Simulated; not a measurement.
Reaction (substitution at a C–Ga bond): `[CH3][GaH][SiH2]S` + `[OH][Cd][OH]` → `C[O][Cd][OH]` + `S[SiH2][GaH2]`

Computed with an electronic-structure code on PBE0-D4/def2-TZVP structures; ΔE is electronic, products minus reactants. CCSD(T)/CBS adds triple-zeta CCSD(T) − MP2 to the extrapolated MP2 energy (def2 sets, frozen cores). Functionals use def2-TZVPP. B3LYP here is the variant with VWN-RPA as its local correlation; programs differ in this. Elements past krypton have def2 core potentials. For Cd, Ga outer-core shells are correlated without core-valence functions, which leaves a few kJ/mol of doubt a bond. Scalar relativity is left out up to krypton. One conformer a species, not always the lowest. Close contacts that the SMILES don't draw, and that count in the energies: S···Ga 2.84 Å in `[CH3][GaH][SiH2]S`.

```csv
level,ΔE (kJ/mol),difference from CCSD(T)/CBS
PBE-D4,97.6,-7.0
r2SCAN-D4,98.0,-6.6
PBE0-D4,96.1,-8.5
B3LYP-D4,87.4,-17.2
ωB97X-V,87.2,-17.4
r2SCAN,97.2,-7.4
B3LYP,83.0,-21.6
MP2/def2-QZVPP,112.4,7.8
HF/CBS(def2),59.8,-44.8
MP2/CBS(def2),115.6,11.0
CCSD(T)/CBS,104.6,0
```

Largest T1 diagnostic among the species: 0.017.

In def2-TZVPP, CCSD(T) changes the Hartree–Fock value by +37.1 kJ/mol (the triples alone add +4.8 kJ/mol) and MP2 changes it by +48.1 kJ/mol. The D4 term adds +4.4 kJ/mol with B3LYP and +2.5 kJ/mol with PBE0; it sums over pairs of atoms, weighted by their polarisabilities, and B3LYP, whose exchange is more repulsive, gets the larger term.

CCSD(T)/CBS has its own doubt, a few kJ/mol and more with outer-core shells, so smaller differences from it don't rank the levels.

Wall-clock times of runs on species here (5 to 11 atoms): PBE-D4/def2-TZVPP single point (4 runs), 0.5 to 2.4 s each; r2SCAN-D4/def2-TZVPP single point (4 runs), 0.9 to 4.8 s each; MP2/def2-QZVPP single point (4 runs), 1.9 to 21 s each; CCSD(T)/def2-TZVPP single point (4 runs), 11 s to 2.3 min each. They ran on 2 to 4 threads of AMD EPYC 9R45 or Arm Neoverse V2. The hosts were shared with other jobs. The program was a development build.
